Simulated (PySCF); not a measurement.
Isomers of C6H11FOS, one GFN2-xTB conformer each. Single-point energies are computed at PBE0/pcSseg-1 (PySCF, gas phase, no added dispersion term), electronic only.

Question: Rank them by PBE0/pcSseg-1 energy, lowest first (kcal/mol).
A. `[CH3:1][O:2][C@H:3]([CH3:4])/[C:5](=[CH:6]\[F:7])[S:8][CH3:9]` with C1–O2–C3–C4 -167°, O2–C3–C5–C6 -114°, C3–C5–S8–C9 -52°
B. `[O:1]=[S@@:2]1[CH2:3][CH2:4][CH2:5][CH2:6][C@H:7]([F:8])[CH2:9]1` with O1–S2–C3–C4 174°, S2–C3–C4–C5 61°, C3–C4–C5–C6 -72°, C4–C5–C6–C7 98°
C. `[CH3:1][S:2]/[C:3](=[CH:4]/[F:5])[C@@H:6]([CH3:7])[CH2:8][OH:9]` with C1–S2–C3–C4 -12°, S2–C3–C6–C7 126°, C3–C6–C8–O9 55°, C6–C8–O9–H 55°
D. `[CH3:1][CH2:2][C@@:3]1([F:4])[C@H:5]([CH3:6])[CH2:7][S@@:8]1=[O:9]` with C1–C2–C3–F4 64°, C2–C3–C5–C6 -98°, C3–C5–C7–S8 -21°, C5–C7–S8–O9 125°, C2–C3–S8–C7 -141°

Answer: C (0.0), A (4.0), B (6.6), D (13.7).

As drawn, the lowest has an O–H bond and a C=C bond outside aromatic rings, which the highest lacks; the highest has a four-membered ring and an S=O bond, which the lowest lacks. GFN2-xTB itself gives, in the same order: 17.0, 19.4, 0.0, 6.3. GFN2-xTB puts O=[S@@]1CCCC[C@H](F)C1 lowest instead; measured from each level's own lowest isomer, the values differ by up to 17.0 kcal/mol (CS/C(=C/F)[C@@H](C)CO: 17.0 against 0.0).

Q: Which frontier levels, dipoles and rotational constants go with these structures?

A: 
| SMILES | HOMO (eV, PBE0/pcSseg-1) | LUMO (eV) | dipole (D) | A, B, C (MHz) |
| --- | --- | --- | --- | --- |
| CS/C(=C/F)[C@@H](C)CO | -6.10 | 0.39 | 1.68 | 1589, 1009, 852.9 |
| CO[C@H](C)/C(=C\F)SC | -6.34 | -0.13 | 1.13 | 1390, 1190, 915.5 |
| O=[S@@]1CCCC[C@H](F)C1 | -6.66 | 0.65 | 3.54 | 1946, 1186, 838.3 |
| CC[C@@]1(F)[C@H](C)C[S@@]1=O | -6.54 | 0.35 | 4.66 | 1630, 1447, 981.3 |

Q: As an exercise, what shares would exp(−E/RT) give at 500 K from these electronic energies alone (no entropy, no degeneracies)?

A: RT = 0.994 kcal/mol: CS/C(=C/F)[C@@H](C)CO 98.2 %, CO[C@H](C)/C(=C\F)SC 1.7 %, O=[S@@]1CCCC[C@H](F)C1 0.1 %, CC[C@@]1(F)[C@H](C)C[S@@]1=O under 0.1 %.

Cost: 4 timed runs behind this (PBE0/pcSseg-1 NMR shielding; inputs of 20 atoms) took 45 s to 1.7 min of wall time each, on one thread of Arm Neoverse V1 or Intel Xeon at 2.7 GHz (where recorded). Some hosts were shared with other jobs.
